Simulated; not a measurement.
Reactions of `[F][Cd][O][SiH3]`.

Calculated with an electronic-structure code (gas phase, PBE0-D4/def2-TZVP geometries, no zero-point term in ΔE). CCSD(T)/CBS is the MP2 limit (def2-TZVPP, def2-QZVPP) plus CCSD(T) − MP2 in def2-TZVPP, frozen cores. This one scheme is used for every species. Functionals use def2-TZVPP. Elements past krypton have def2 core potentials. For Br, Cd, Ga, Ge, Se outer-core shells are correlated without core-valence functions, which leaves a few kJ/mol of doubt a bond. Scalar relativity is left out up to krypton. One conformer a species, not always the lowest.

| reaction | CCSD(T)/CBS(def2) (kcal/mol) |
| --- | --- |
| `[F][Cd][O][SiH3]` + `N[Si](O)(Cl)Cl` → `[NH2][Cd][F]` + `O[Si](Cl)(Cl)O[SiH3]` | -8.2 |
| `[F][Cd][O][SiH3]` + `C[CH2][Zn][F]` → `[F][Zn][CH2][SiH3]` + `C[O][Cd][F]` | 35.1 |
| `[F][Cd][O][SiH3]` + `CC#COC` → `COC#C[SiH3]` + `C[O][Cd][F]` | ? |
| `[F][Cd][O][SiH3]` + `B[CH2][GeH2][CH3]` → `B[CH2][GeH2][SiH3]` + `C[O][Cd][F]` | 44.7 |
| `[F][Cd][O][SiH3]` + `ClB[SeH]` → `[SiH3]B(Cl)[SeH]` + `[OH][Cd][F]` | 27.0 |
| `[F][Cd][O][SiH3]` + `CCCOC` → `C[O][Cd][F]` + `CCCO[SiH3]` | ? |
| `[F][Cd][O][SiH3]` + `OC(O)(O)F` → `[OH][Cd][F]` + `OC(O)(F)O[SiH3]` | ? |
| `[F][Cd][O][SiH3]` + `[SiH3]OB(S)Cl` → `[F][Cd][Cl]` + `[SiH3]OB(S)O[SiH3]` | -31.8 |
| `[F][Cd][O][SiH3]` + `BOCN` → `[NH2][Cd][O][SiH3]` + `BOCF` | 12.8 |
| `[F][Cd][O][SiH3]` + `[SiH3][O][GaH][Br]` → `[SiH3][O][Cd][Br]` + `[F][GaH][O][SiH3]` | -16.9 |

Fill in the missing values. (An estimate is asked.)

The calculation gave: `[F][Cd][O][SiH3]` + `CC#COC` → `COC#C[SiH3]` + `C[O][Cd][F]`: +33.2 kcal/mol; `[F][Cd][O][SiH3]` + `CCCOC` → `C[O][Cd][F]` + `CCCO[SiH3]`: +10.4 kcal/mol; `[F][Cd][O][SiH3]` + `OC(O)(O)F` → `[OH][Cd][F]` + `OC(O)(F)O[SiH3]`: +4.1 kcal/mol.

Largest T1 diagnostic: 0.018, for `C[O][Cd][F]`.

Wall times of runs on species here (3 to 15 atoms): PBE0-D4/def2-TZVPP single point (27 runs), 1.3 to 7 s each on 2 to 4 threads, plus one NVIDIA H100 GPU for 2 of the runs; PBE0-D4/def2-TZVP vibrational analysis (17 runs), 22 s to 3.6 min each on 2 to 4 threads, plus one NVIDIA H100 GPU for one of the runs. They ran on various AMD EPYC, Arm Neoverse and Intel Xeon processors (where recorded). Some hosts and some GPUs were shared with other jobs. The program was a development build.
